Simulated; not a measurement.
The numbers below are computed, except where a source is named.
Tb4+, 61 electrons, occupied as [Xe] 4f7.

Level of theory: non-relativistic Kohn-Sham, PBEsol, spin-polarised, spherical densities, point nucleus; open shells are filled with parallel spins first (spin-orbit coupling, left out, can overturn this in heavy ions); relativity is left out, which matters for an element this heavy (a radial shooting solver on a logarithmic mesh with Libxc functionals).

Energy parts (hartree):
part                       energy
total                 -11223.0368
kinetic                11219.5150
electron-nucleus      -26540.2113
Hartree                 4338.3351
exchange-correlation    -240.6757

Orbitals (lengths in bohr, moments of r in powers of bohr; <r^-3> diverges for s and p1/2; r(max) is where P^2 peaks; r(90%) holds 90 % of the orbital's charge):
orbital  occ.  eigenvalue (hartree)   r(max)  r(90%)      <r^2>  <r^-3>
1s up       1             -1788.156  0.01548  0.0415  0.0007282       -
1s down     1             -1788.156  0.01548  0.0415  0.0007282       -
2s up       1             -287.2470  0.08474   0.152    0.01156       -
2s down     1             -287.2418  0.08474   0.152    0.01156       -
2p up       3             -273.6277  0.06593   0.136   0.008592    9396
2p down     3             -273.6247  0.06593   0.136   0.008591    9396
3s up       1             -65.02780   0.2358   0.374    0.07468       -
3s down     1             -64.88903   0.2356   0.373    0.07452       -
3p up       3             -58.93154   0.2231   0.366    0.06982    1921
3p down     3             -58.80506   0.2230   0.366    0.06965    1927
3d up       5             -47.55597   0.1778   0.338    0.05564   329.7
3d down     5             -47.46427   0.1777   0.338    0.05545   330.7
4s up       1             -14.27287   0.5364   0.824     0.3726       -
4s down     1             -14.02683   0.5363   0.825     0.3732       -
4p up       3             -11.87103   0.5409   0.853     0.3919   429.5
4p down     3             -11.62630   0.5409   0.854     0.3928   427.6
4d up       5              -7.57501   0.5459   0.925     0.4419   62.64
4d down     5              -7.33315   0.5461   0.929     0.4448   62.19
4f up       7              -2.27148   0.5317    1.23     0.6931   10.22
4f down     0              -2.04724   0.5349    1.29     0.7451   9.895
5s up       1              -3.19163    1.224    1.91      2.008       -
5s down     1              -3.09727    1.239    1.94      2.072       -
5p up       3              -2.49177    1.318    2.11      2.420   68.25
5p down     3              -2.41662    1.339    2.15      2.510   63.98

The highest occupied level is 4f up at -61.810 eV. Virial ratio -V/T = 2.00031. The spin density at the nucleus is 0.066 e/bohr^3 (1s 0.004, 2s -0.534, 3s -5.625, 4s 1.684, 5s 4.538). The density falls to 0.001 e/bohr^3 at r = 3.10 bohr.

Time and hardware: the run behind this needed 0.22 s of wall time on one thread (processor not recorded).
